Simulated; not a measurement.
All-electron atom: Sm in [Xe] 4f6 6s2 (the NIST ground configuration).

Method: scalar-relativistic Kohn-Sham, LDA (Slater exchange, Perdew-Wang correlation), spin-unpolarised, spherical densities, point nucleus; computed with a radial shooting solver on a logarithmic mesh with Libxc functionals.

Energy parts (eV):
total: -283542.59
kinetic: 303037.32
electron-nucleus: -690471.12
Hartree: 110095.73
exchange-correlation: -6204.52

Orbitals (lengths in bohr, moments of r in powers of bohr):
[
 {"orbital": "1s", "occ.": "2", "eigenvalue (eV)": "-46634.92", "<r^4>": "1.320e-06", "<r^2>": "0.0007057", "<1/r>": "68.77"},
 {"orbital": "2s", "occ.": "2", "eigenvalue (eV)": "-7621.664", "<r^4>": "0.0002125", "<r^2>": "0.01112", "<1/r>": "15.92"},
 {"orbital": "2p", "occ.": "6", "eigenvalue (eV)": "-6801.811", "<r^4>": "0.0001574", "<r^2>": "0.008923", "<1/r>": "14.95"},
 {"orbital": "3s", "occ.": "2", "eigenvalue (eV)": "-1669.336", "<r^4>": "0.008362", "<r^2>": "0.07443", "<1/r>": "5.821"},
 {"orbital": "3p", "occ.": "6", "eigenvalue (eV)": "-1413.044", "<r^4>": "0.008738", "<r^2>": "0.07448", "<1/r>": "5.490"},
 {"orbital": "3d", "occ.": "10", "eigenvalue (eV)": "-1065.284", "<r^4>": "0.007044", "<r^2>": "0.06281", "<1/r>": "5.213"},
 {"orbital": "4s", "occ.": "2", "eigenvalue (eV)": "-331.2009", "<r^4>": "0.2093", "<r^2>": "0.3791", "<1/r>": "2.449"},
 {"orbital": "4p", "occ.": "6", "eigenvalue (eV)": "-246.9222", "<r^4>": "0.2751", "<r^2>": "0.4284", "<1/r>": "2.253"},
 {"orbital": "4d", "occ.": "10", "eigenvalue (eV)": "-128.6749", "<r^4>": "0.4473", "<r^2>": "0.5229", "<1/r>": "1.976"},
 {"orbital": "4f", "occ.": "6", "eigenvalue (eV)": "-2.6684", "<r^4>": "9.024", "<r^2>": "1.468", "<1/r>": "1.356"},
 {"orbital": "5s", "occ.": "2", "eigenvalue (eV)": "-43.3941", "<r^4>": "7.467", "<r^2>": "2.235", "<1/r>": "0.9413"},
 {"orbital": "5p", "occ.": "6", "eigenvalue (eV)": "-23.3243", "<r^4>": "15.73", "<r^2>": "3.151", "<1/r>": "0.7870"},
 {"orbital": "6s", "occ.": "2", "eigenvalue (eV)": "-3.7217", "<r^4>": "674.5", "<r^2>": "20.64", "<1/r>": "0.2947"}
]

The highest occupied level is 4f at -2.668 eV. The density falls to 0.001 e/bohr^3 at r = 5.26 bohr. Summed over all electrons, <r^2> = 83.33 bohr^2, which gives a Langevin (diamagnetic) susceptibility term of -66 x 10^-6 cm^3/mol.

Cost: the calculation behind this took 0.19 s (wall time) on one thread (processor not recorded).
